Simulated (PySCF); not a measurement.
## How the method moves the HOMO and LUMO of `Cl[C]1=CC=[CH][GeH2]1`

C4H5ClGe.
Structure used (PBE0-D3(BJ)/def2-SVP), in Å, numbered top down from 1:
```xyz
11
C4H5ClGe angstrom
Cl    -5.0731   -3.7683   -2.0831
C     -3.5658   -3.0791   -1.6322
C     -2.4558   -3.7924   -1.3572
C     -1.2548   -3.0191   -0.9887
C     -1.3302   -1.6724   -0.9489
Ge    -3.1433   -1.1769   -1.4294
H     -2.4260   -4.8853   -1.3991
H     -0.3331   -3.5646   -0.7565
H     -0.4814   -1.0400   -0.6838
H     -3.9573   -0.5013   -0.3156
H     -3.2888   -0.3922   -2.7418
```

Basis pcSseg-1 throughout (PySCF), one geometry. Geometry: PBE0-D3(BJ)/def2-SVP; no solvent, vibrations or thermal averaging. The calculation is non-relativistic, for germanium too.

Task: How do the orbital energies, the gap and the dipole change with the method?

Result: 
```
   method                    kind  HOMO (eV)  LUMO (eV)  gap (eV)  μ (D)  SCF cycles
     BLYP                     GGA      -5.45      -2.36      3.10   1.38          14
    B97-D                     GGA      -5.59      -2.45      3.13   1.44          14
      KT3                     GGA      -5.64      -2.49      3.14   1.44          14
     OPBE                     GGA      -5.65      -2.48      3.17   1.44          15
      KT2                     GGA      -5.65      -2.55      3.11   1.44          14
      PBE                     GGA      -5.66      -2.54      3.11   1.40          14
     BP86                     GGA      -5.76      -2.65      3.11   1.42          14
      LDA                     LDA      -5.83      -2.74      3.09   1.41          14
    B3LYP           global hybrid      -6.45      -1.86      4.59   1.55          13
    B97-2           global hybrid      -6.45      -1.74      4.71   1.59          12
     PBE0           global hybrid      -6.70      -1.71      4.99   1.60          12
 mPW1PW91           global hybrid      -6.72      -1.73      4.99   1.61          12
BHandHLYP           global hybrid      -7.53      -0.67      6.86   1.74          12
CAM-B3LYP  range-separated hybrid      -7.91      -0.56      7.35   1.66          13
  wB97X-D  range-separated hybrid      -8.49       0.03      8.52   1.71          13
       HF            Hartree–Fock      -8.80       1.87     10.67   1.98          12
  LC-wPBE  range-separated hybrid      -9.28       0.45      9.73   1.74          13
```

The HOMO spans 3.83 eV, from BLYP down to LC-wPBE, and the gap runs from 3.09 eV (LDA) to 10.67 eV (HF). Over the methods BLYP (0 %), B97-D (0 %), KT3 (0 %), OPBE (0 %), KT2 (0 %), PBE (0 %), BP86 (0 %), LDA (0 %), B3LYP (20 %), B97-2 (21 %), PBE0 (25 %), mPW1PW91 (25 %), BHandHLYP (50 %), HF (100 %), a straight line through the gap against the share of exact exchange rises by 0.75 eV for each 10 % (correlation coefficient 1.000). The dipole ranges from 1.38 D (BLYP) to 1.98 D (HF). This basis has no diffuse functions.

Run times: 17 timed runs behind this (inputs of 11 atoms) took 11 to 32 s of wall time each (median 25 s), on one thread of Arm Neoverse V1. Among them: HF/pcSseg-1 NMR shielding, 11 s; BHandHLYP/pcSseg-1 NMR shielding, 18 s; LDA/pcSseg-1 NMR shielding, 21 s; B97-D/pcSseg-1 NMR shielding, 25 s; wB97X-D/pcSseg-1 NMR shielding, 25 s; LC-wPBE/pcSseg-1 NMR shielding, 32 s. The times give a sense of scale, and aren't a controlled comparison. The hosts were shared with other jobs.
